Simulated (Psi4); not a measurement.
Psi4 was given this input:
```
memory 2 GB

molecule {
1 1
Cl   -0.00000000   -0.00000000   -1.57152695
B     0.00000000    0.00000000    0.00000000
Cl    0.00000000    0.00000000    1.57152695
}

set {
  basis def2-qzvpp
}

energy('b3lyp')
print_variables()
```

### Question
What does this run give for the total energy, nuclear repulsion energy, number of basis functions?

### Answer

- total energy: -945.0759 Eh
- nuclear repulsion energy: 105.9010 Eh
- number of basis functions: 197
